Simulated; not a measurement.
An input meant for trans-NiH2(AsH3)2 (NiAs₂H₈) (charge 0, singlet).

```yaml
crystal:
  periodic: [false, false, false]
  atoms:
    - {symbol: Ni, position_ang: [0.039585, 0.000516, -0.048919]}
    - {symbol: H, position_ang: [2.726994, -0.263583, 0.885613]}
    - {symbol: As, position_ang: [0.048919, 4.148469, 0.043278]}
    - {symbol: H, position_ang: [-1.879519, 5.426699, 1.724435]}
    - {symbol: H, position_ang: [-0.628478, 5.542078, -2.360315]}
    - {symbol: H, position_ang: [2.275475, 5.804571, 0.772301]}
    - {symbol: H, position_ang: [-2.658015, 0.266490, -0.956899]}
    - {symbol: As, position_ang: [-0.031462, -4.147950, -0.078093]}
    - {symbol: H, position_ang: [-2.159832, -5.766888, -1.116009]}
    - {symbol: H, position_ang: [0.156945, -5.440189, 2.466711]}
    - {symbol: H, position_ang: [2.109406, -5.570213, -1.332103]}
basis:
  gaussian: {orbitals: 6-31G, final_grid: {core_spheres: 8, valence_spheres: 7, degree: 23}}
hamiltonian: {xc: {name: BLYP}}
scf: {omitted_lower_state_checks: [starts]}
output: {forces: true}
```

```sh
$ dft run in.yaml --threads 4 --pin off --events-out ev --progress --plain --max-ram 3916MiB
```

Output, abridged:

```
Functional definition: BLYP
1056 factors; integrals over basis functions are off by at most 7.3e-4 eV
mean field evaluation 1: about -162772.2886 eV, gradient 1.3e2 eV
mean field evaluation 2: about -161830.4711 eV, gradient 3.9e2 eV
mean field evaluation 4: about -162677.5870 eV, gradient 1.4e2 eV
mean field evaluation 8: about -162804.0741 eV, gradient 4.1e1 eV
mean field evaluation 16: about -162807.1943 eV, gradient 5.5e-1 eV
mean field evaluation 32: about -162807.2561 eV, gradient 2.4e-2 eV
mean field evaluation 64: about -162807.2563 eV, gradient 1.0e-9 eV
mean field -162807.25626034 eV, -5983.0563128458 hartree, gradient 2.7e-9 eV, S^2 0.000000; 0 other end points of the search recorded, 0 dependent functions left out
reference -162807.25697668 eV, -5983.0563391705 hartree; 51, 51 occupied and 52, 52 virtual orbitals, 1056 factors
Total energy: -162807.25697668 eV, -5983.0563391705 hartree
Atom 0 at     0.039585     0.000516    -0.048919 Å, force    -0.085276    -0.012386    -0.013307 eV/Å
Atom 1 at     2.726994    -0.263583     0.885613 Å, force    -1.226053     0.116538    -0.424656 eV/Å
Atom 2 at     0.048919     4.148469     0.043278 Å, force    -0.220924     2.329686     0.002874 eV/Å
Atom 3 at    -1.879519     5.426699     1.724435 Å, force     1.162660    -0.763135    -1.010433 eV/Å
Atom 4 at    -0.628478     5.542078    -2.360315 Å, force     0.408809    -0.830931     1.444097 eV/Å
Atom 5 at     2.275475     5.804571     0.772301 Å, force    -1.338454    -0.980177    -0.437628 eV/Å
Atom 6 at    -2.658015     0.266490    -0.956899 Å, force     1.277776    -0.121773     0.431469 eV/Å
Atom 7 at    -0.031462    -4.147950    -0.078093 Å, force     0.193373    -2.306857     0.184977 eV/Å
Atom 8 at    -2.159832    -5.766888    -1.116009 Å, force     1.234761     0.938134     0.601662 eV/Å
Atom 9 at     0.156945    -5.440189     2.466711 Å, force    -0.110885     0.776692    -1.541700 eV/Å
Atom 10 at     2.109406    -5.570213    -1.332103 Å, force    -1.295787     0.854209     0.762645 eV/Å
Dipole moment:     0.029129    -0.037815    -0.022625 e Å
Checks for a lower state left out: starts
```

Question: What is wrong with this run?

Answer: The coordinates are in bohr but typed as ångström. Self-consistency was reached. The result belongs to that input, not to the species as meant.

Cost: the calculation behind this (11 atoms in its input) took 9 s (wall time) on 4 threads of Arm Neoverse V1. The host was shared, so the time is rough. The program was a development build.
